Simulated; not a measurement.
Input file for C2H7BO2Si:

```yaml
crystal:
  periodic: [false, false, false]
  atoms:
    - {symbol: O, position_ang: [1.502440, -0.668171, -1.475192]}
    - {symbol: C, position_ang: [0.614645, -1.143881, -0.363271]}
    - {symbol: B, position_ang: [1.444528, 0.063219, -0.024698]}
    - {symbol: C, position_ang: [-0.136685, 0.115441, -0.166191]}
    - {symbol: O, position_ang: [-0.754951, 0.605922, -1.376711]}
    - {symbol: Si, position_ang: [-1.198776, 0.283667, 1.362476]}
    - {symbol: H, position_ang: [0.898387, -0.188778, -2.078286]}
    - {symbol: H, position_ang: [0.405786, -2.202983, -0.348534]}
    - {symbol: H, position_ang: [2.415229, 0.481600, 0.505381]}
    - {symbol: H, position_ang: [-0.718660, 1.566630, -1.352584]}
    - {symbol: H, position_ang: [-2.424714, -0.556033, 1.290271]}
    - {symbol: H, position_ang: [-1.615743, 1.707312, 1.478556]}
    - {symbol: H, position_ang: [-0.411185, -0.098745, 2.563782]}
basis:
  gaussian: {orbitals: def2-TZVPP}
correlation: {method: ccsd_t}
```

```sh
$ dft run in.yaml --threads 4 --pin off --events-out ev --progress --plain --max-ram 10444MiB
```

Log, shortened:

```
Functional definition: HF
1766 factors; integrals over basis functions are off by at most 9.4e-4 eV
mean field evaluation 1: about -14775.2017 eV, gradient 4.1e1 eV
mean field evaluation 2: about -14775.5841 eV, gradient 4.1e1 eV
mean field evaluation 4: about -14780.0387 eV, gradient 5.2e0 eV
mean field evaluation 8: about -14780.1338 eV, gradient 3.7e-1 eV
mean field -14780.13452949 eV, -543.1599256236 hartree, gradient 6.2e-6 eV, S^2 0.000000; 0 other end points of the search recorded, 0 dependent functions left out
10 core orbitals not correlated: weight in the atoms' cores, before any rotation towards them, 1.000 or more for the frozen orbitals, at most 0.000 for the correlated occupied ones
reference -14780.13452949 eV, -543.1599256236 hartree; 17, 17 occupied and 268, 268 virtual orbitals, 1766 factors
second order -28.46148508 eV of doubles, -0.00000000 eV of singles
cycle   1  -28.62042002 eV  change   -1.6e-1 eV  update   1.2e-1
cycle   2  -29.37495569 eV  change   -7.5e-1 eV  update   3.6e-2
cycle   3  -29.54203411 eV  change   -1.7e-1 eV  update   1.8e-2
cycle   4  -29.52342551 eV  change    1.9e-2 eV  update   4.3e-3
cycle   5  -29.52269164 eV  change    7.3e-4 eV  update   2.0e-3
cycle   6  -29.52367279 eV  change   -9.8e-4 eV  update   6.2e-4
cycle   7  -29.52315708 eV  change    5.2e-4 eV  update   2.4e-4
cycle   8  -29.52303817 eV  change    1.2e-4 eV  update   8.9e-5
cycle   9  -29.52307963 eV  change   -4.1e-5 eV  update   3.8e-5
cycle  10  -29.52307752 eV  change    2.1e-6 eV  update   1.5e-5
perturbative correction -1.25231268 eV, -0.0460216420 hartree
Total energy: -14810.90991968 eV, -544.2909003529 hartree
```

Run time 15 min (4 threads of an Arm Neoverse V1 on a shared host); peak host memory 3.9 GiB.

The correlation energy is -30.775 eV, 4.1 % of it from (T); the T1 diagnostic reads 0.0129.
